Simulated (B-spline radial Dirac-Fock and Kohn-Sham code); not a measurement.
# Auger decay of the 4p3/2 hole in Fr³⁺

System: francium as Fr³⁺, configuration 1s2 2s2 2p6 3s2 3p6 3d10 4s2 4p6 4d10 4f14 5s2 5p6 5d10 6s2 6p4.

Model: a relativistic independent-particle model: LDA orbitals of the hole state, radiative multipoles to third order, Auger rates from the Coulomb interaction with a continuum orbital, Dirac-Fock energies. Program: a radial atomic solver. Kinetic energies are configuration averages from the vacuum level; the two-hole energies are estimated from single-hole states.

| transition | kinetic energy (eV) | width (meV) | share (%) |
| --- | --- | --- | --- |
| N3-N5O2 | 27.48 | 1120 | 13.0 |
| N3-N4O3 | – | 478 | 5.6 |
| N3-N5O3 | – | 1320 | 15.4 |
| N3-N4O5 | 125.4 | 246 | 2.9 |
| N3-N5O4 | 151.2 | 1080 | 12.6 |
| N3-N5O5 | 156.9 | 1300 | 15.1 |
| N3-N5P1 | 193.8 | 190 | 2.2 |
| N3-N7O1 | 291.4 | 170 | 2.0 |
| N3-N6O3 | – | 484 | 5.6 |
| N3-N7O3 | – | 590 | 6.9 |

A dash stands for an energy that rests on an unreliable hole state.

Coster-Kronig rates are the weakest part of this model and often come out 1.5 to 2.5 times too large. The listed channels hold 81 % of the non-radiative rate. Summed by principal shells, of 8.59 eV in all: NNO 86.3 %, NNP 7.7 %, NOO 4.0 %, NNN 1.4 %, NOP 0.6 %.

Values without a named source are computed, but for edge energies of neutral atoms, which are taken from tables.
